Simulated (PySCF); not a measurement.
Spectrum to structure. Method used: PySCF, TDDFT CAM-B3LYP/def2-SVPD, vertical, gas phase, core orbitals frozen in the response. Geometries: GFN2-xTB, one conformer each.

```csv
state,E (eV),f
S1,7.21,0.0001
S2,7.52,0.010
S3,7.53,0.0064
S4,8.27,0.040
S5,8.40,0.070
S6,8.42,0.0066
S7,8.57,0.032
S8,8.71,0.0006
```

Triplets computed (Tamm–Dancoff): 6.01, 6.53, 6.53 eV.

Orbital energies (eV): HOMO-3 -11.73, HOMO-2 -11.51, HOMO-1 -11.22, HOMO -10.68, LUMO 0.46, LUMO+1 0.83, LUMO+2 1.09.

Task: Which structure fits?
A. `C=C/C(C)=N/N=C`
B. `N#C[SiH2]CCF`
C. `N[SiH]1SCCS1`

Result: B. Its S1, at 7.21 eV, is the highest among the candidates; the nearest of the others has S1 at 5.30 eV. S1 is HOMO-1→LUMO (33%), HOMO→LUMO+1 (15%), HOMO-2→LUMO+1 (10%). Löwdin shares by element: HOMO carbon 38% or more, silicon 16%, nitrogen 9% (atoms not listed hold the other 37%); LUMO carbon 29% or more, silicon 26%, nitrogen 18% (atoms not listed hold the other 28%). At the same level the other candidates give, for their lowest levels:
- `N[SiH]1SCCS1`: 5.30 eV (f 0.001); 5.40 eV (f 0.003); 6.20 eV (f 0.017); 6.33 eV (f 0.016); 6.50 eV (f 0.019); T1 4.92 eV; HOMO -8.20, LUMO 0.54 eV
- `C=C/C(C)=N/N=C`: 4.57 eV (f 0.044); 4.72 eV (f 0.001); 5.37 eV (f 0.670); 6.20 eV (f 0.395); 6.52 eV (f 0.029); T1 3.06 eV; HOMO -7.70, LUMO 0.00 eV

Shape of the structure used: `[N:1]#[C:2][SiH2:3][CH2:4][CH2:5][F:6]`: C2–Si3–C4–C5 -62°, Si3–C4–C5–F6 -58°.

Timing: 3 timed runs behind this (TDDFT CAM-B3LYP/def2-SVPD; inputs of 12 to 15 atoms) took 33 to 52 s of wall time each, on one thread of Arm Neoverse N1 or Intel Xeon Platinum 8375C. The hosts were shared, so the times are rough.
